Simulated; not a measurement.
All-electron atom: Fr0.3+ in [Rn] 7s(up 0.7, down 0) (fractional occupations, a model configuration).

Calculated with a radial shooting solver on a logarithmic mesh with Libxc functionals: scalar-relativistic Kohn-Sham, PBE, spin-polarised, spherical densities, finite nucleus; Fermi nuclear charge, rms radius 5.6951 fm.

Energy parts (eV):
total: -659831.85
kinetic: 758987.75
electron-nucleus: -1656711.89
Hartree: 249530.89
exchange-correlation: -11638.60

Orbitals (lengths in bohr, moments of r in powers of bohr):
| orbital | occ. | eigenvalue (eV) | <r> | <r^4> |
|---|---|---|---|---|
| 1s up | 1 | -101310.2 | 0.01480 | 2.625e-07 |
| 1s down | 1 | -101310.2 | 0.01480 | 2.625e-07 |
| 2s up | 1 | -18536.85 | 0.06222 | 0.00003691 |
| 2s down | 1 | -18536.85 | 0.06222 | 0.00003691 |
| 2p up | 3 | -15677.47 | 0.05719 | 0.00003194 |
| 2p down | 3 | -15677.47 | 0.05719 | 0.00003194 |
| 3s up | 1 | -4573.824 | 0.1605 | 0.001310 |
| 3s down | 1 | -4573.822 | 0.1605 | 0.001310 |
| 3p up | 3 | -3767.483 | 0.1635 | 0.001506 |
| 3p down | 3 | -3767.482 | 0.1635 | 0.001506 |
| 3d up | 5 | -3005.342 | 0.1484 | 0.001158 |
| 3d down | 5 | -3005.341 | 0.1484 | 0.001158 |
| 4s up | 1 | -1107.618 | 0.3502 | 0.02746 |
| 4s down | 1 | -1107.616 | 0.3502 | 0.02746 |
| 4p up | 3 | -843.5579 | 0.3751 | 0.03737 |
| 4p down | 3 | -843.5557 | 0.3751 | 0.03737 |
| 4d up | 5 | -556.8552 | 0.3914 | 0.04835 |
| 4d down | 5 | -556.8527 | 0.3914 | 0.04835 |
| 4f up | 7 | -245.6465 | 0.3971 | 0.06421 |
| 4f down | 7 | -245.6439 | 0.3971 | 0.06421 |
| 5s up | 1 | -222.9721 | 0.7501 | 0.5596 |
| 5s down | 1 | -222.9679 | 0.7501 | 0.5596 |
| 5p up | 3 | -145.0010 | 0.8475 | 0.9430 |
| 5p down | 3 | -144.9950 | 0.8475 | 0.9429 |
| 5d up | 5 | -59.0726 | 1.034 | 2.343 |
| 5d down | 5 | -59.0615 | 1.034 | 2.342 |
| 6s up | 1 | -29.8604 | 1.764 | 17.98 |
| 6s down | 1 | -29.8316 | 1.762 | 17.84 |
| 6p up | 3 | -13.6729 | 2.260 | 53.05 |
| 6p down | 3 | -13.5841 | 2.248 | 51.43 |
| 7s up | 0.7 | -3.3939 | 5.216 | 1488 |

The highest occupied level is 7s up at -3.394 eV. The electron density at the nucleus is 4.459e+06 e/bohr^3 (large components only). The density falls to 0.001 e/bohr^3 at r = 4.69 bohr. The spin density at the nucleus is 41.49 e/bohr^3 (1s 0.15, 2s 0.03, 3s 0.01, 4s -0.01, 5s -0.03, 6s -1.01, 7s 42.35). Summed over all electrons, <r^2> = 87.62 bohr^2, which gives a Langevin (diamagnetic) susceptibility term of -69.4 x 10^-6 cm^3/mol.

The run behind this took 0.46 s (wall time) on one thread (processor not recorded).
